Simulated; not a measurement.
Reactions of CH8OSSi2 (`[SiH3]OC[SiH2]S`).

Gas-phase electronic energies from the program, PBE0-D4/def2-TZVP geometries. CBS: MP2 limit from def2 TZ/QZ plus the TZ coupled-cluster correction, frozen cores. This one scheme is used for every species, atoms too. Functionals use def2-TZVPP. B3LYP here is the variant with VWN-RPA as its local correlation; programs differ in this. Open shells (•) are unrestricted, without spin–orbit coupling. Spin–orbit coupling would lower the free atoms: a little for C, O, S, Si. For Ge outer-core shells are correlated without core-valence functions, so the limit isn't a true one: a few kJ/mol of doubt a bond, and 10 to 20 or more in all where bonds break to atoms. Scalar relativity is left out up to krypton. Each species was taken in one conformer, which may not be the lowest.

```
                                                                   reaction  r2SCAN-D4 (kJ/mol)  B3LYP-D4 (kJ/mol)  ωB97X-V (kJ/mol)  HF/CBS(def2) (kJ/mol)  CCSD(T)/CBS(def2) (kJ/mol)
      `[SiH3]OC[SiH2]S` + `C=C[SiH2]Cl` → `C=C[SiH2]S` + `[SiH3]OC[SiH2]Cl`                   1                  1                 1                     -2                           0
                            `[SiH3]OC[SiH2]S` → C• + 8 H• + O• + S• + 2 Si•                4328               4317              4358                   3200                        4336
          `[SiH3]OC[SiH2]S` + `NC(O)(F)F` → `OC(F)(F)N[SiH3]` + `OC[SiH2]S`                  40                 42                39                     49                          40
                      `[SiH3]OC[SiH2]S` + CH₃NH₂ → `CN[SiH3]` + `OC[SiH2]S`                  43                 45                42                     50                          44
                           `[SiH3]OC[SiH2]S` + HCl → `S[SiH2]CCl` + silanol                 -34                -29               -31                    -33                         -36
                                     `[SiH3]OC[SiH2]S` → `CO[SiH]([SiH3])S`                 -33                -29               -27                    -17                         -27
`[SiH3]OC[SiH2]S` + `BO[SiH2][GeH3]` → `S[SiH2][SiH2][GeH3]` + `BOCO[SiH3]`                  98                104               102                    121                         107
                                 `[SiH3]OC[SiH2]S` → `[SiH3]OCS` + `[SiH2]`                 348                322               336                    305                         328
                   `[SiH3]OC[SiH2]S` → `[CH2]` (triplet) + `[SiH3]O[SiH2]S`                 232                250               269                     93                         251
            `[SiH3]OC[SiH2]S` + `O=CC(O)F` → `OC(F)[SiH3]` + `O=COC[SiH2]S`                  57                 63                64                     82                          70
```

Largest T1 diagnostic: 0.015, for `O=COC[SiH2]S`.

Wall times of runs on species here (2 to 13 atoms): PBE0-D4/def2-TZVPP single point (23 runs), 0.2 to 14 s each on 2 to 4 threads, plus one NVIDIA H100 GPU for one of the runs; B3LYP-D4/def2-TZVPP single point (23 runs), 0.25 to 20 s each on 2 to 4 threads, plus one NVIDIA H100 GPU for one of the runs; r2SCAN-D4/def2-TZVPP single point (23 runs), 0.55 to 18 s each on 2 to 4 threads, plus one NVIDIA H100 GPU for one of the runs; PBE0-D4/def2-TZVP relaxation (23 runs), 0.65 s to 4.1 min each on 2 to 4 threads, plus one NVIDIA H100 GPU for one of the runs; CCSD(T)/def2-TZVPP single point (23 runs), 0.25 s to 7.9 min each on 2 to 4 threads, plus one NVIDIA H100 GPU for one of the runs; PBE0-D4/def2-TZVP vibrational analysis (18 runs), 0.9 s to 10 min each on 2 to 4 threads. They ran on various AMD EPYC, Arm Neoverse and Intel Xeon processors (where recorded). Some hosts and some GPUs were shared with other jobs. The program was a development build.
